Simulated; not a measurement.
Species: Rg. Configuration: [Rn] 5f14 6d10 7s1 (a chosen configuration; the ground configuration is not known). Calculated with a radial shooting solver on a logarithmic mesh with Libxc functionals: scalar-relativistic Kohn-Sham, PBE, spin-polarised, spherical densities, finite nucleus; open shells are filled with parallel spins first (spin-orbit coupling, left out, can overturn this in heavy ions); Fermi nuclear charge, rms radius 6.05 fm (estimated from 0.836 A^(1/3) + 0.57 fm); hard spherical wall at 5 bohr.

Radial electron density D(r) = 4 pi r^2 rho(r):

r (bohr),D(r) (e/bohr),spin D(r)
0.0006073,38.51,0.00157
0.0008164,52.63,0.00211
0.001098,70.48,0.00275
0.001476,92.04,0.00345
0.001984,116.4,0.00410
0.002668,141.1,0.00451
0.003587,162.0,0.00442
0.004822,173.7,0.00356
0.006483,171.9,0.00194
0.008716,158.6,0.000227
0.01163,146.7,-0.0000679
0.01563,154.9,0.00253
0.02101,191.5,0.00688
0.02825,228.4,0.00723
0.03799,221.4,0.000171
0.05107,186.7,-0.00274
0.06866,199.2,0.00864
0.09231,231.0,0.00846
0.1241,186.2,0.0000630
0.1669,158.4,0.0212
0.2243,178.5,0.000302
0.3016,115.3,0.0226
0.4055,71.54,0.0363
0.5452,72.45,-0.0155
0.733,47.00,0.129
0.9855,26.56,-0.00662
1.325,15.98,0.0148
1.781,8.384,0.470
2.395,3.697,0.582
3.22,1.149,0.275
4.329,0.1158,0.0317

D(r) has 5 maxima, at r = 0.00539, 0.0316, 0.0916, 0.216, 0.499 bohr, and minima at 0.0124, 0.0562, 0.157, 0.412 bohr, inside which lie 1.77, 10.55, 30.26, 62.78 electrons.

Time and hardware: the calculation behind this took 0.39 s on one thread (processor not recorded).
